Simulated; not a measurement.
The cobalt ion Co4+, 23 electrons, occupied as [Ne] 3s1 3p6 3d5 4p1 (not the ground configuration). All-electron calculation, Dirac Kohn-Sham, PBE, spin-unpolarised, spherical densities, finite nucleus; open shells are shared between the two j in proportion to 2j + 1; Fermi nuclear charge, rms radius 3.7875 fm. Program: a radial shooting solver on a logarithmic mesh with Libxc functionals.

Radial electron density D(r) = 4 pi r^2 rho(r):

```
   r/bohr * D(r) (the largest magnitude, 36.4, reaches the edge; | marks zero)
 0.006029 |      *
 0.007788 |          *
  0.01014 |               *
  0.01321 |                      *
  0.01706 |                              *
  0.02221 |                                      *
  0.02892 |                                             *
  0.03736 |                                                *
  0.04865 |                                               *
  0.06335 |                                          *
  0.08183 |                                      *
   0.1066 |                                         *
   0.1376 |                                                 *
   0.1792 |                                                      *
   0.2334 |                                               *
   0.3015 |                               *
   0.3925 |                     *
   0.5111 |                      *
   0.6603 |                         *
   0.8597 |                   *
    1.119 |         *
    1.446 |   *
    1.883 | *
    2.432 |*
    3.167 *
    4.124 *
    5.327 *
```

D(r) has 3 maxima, at r = 0.0392, 0.178, 0.634 bohr, and minima at 0.0852, 0.425 bohr, inside which lie 2.11, 10.80 electrons.

Run time: the calculation behind this took 0.09 s (wall time) on one thread (processor not recorded).
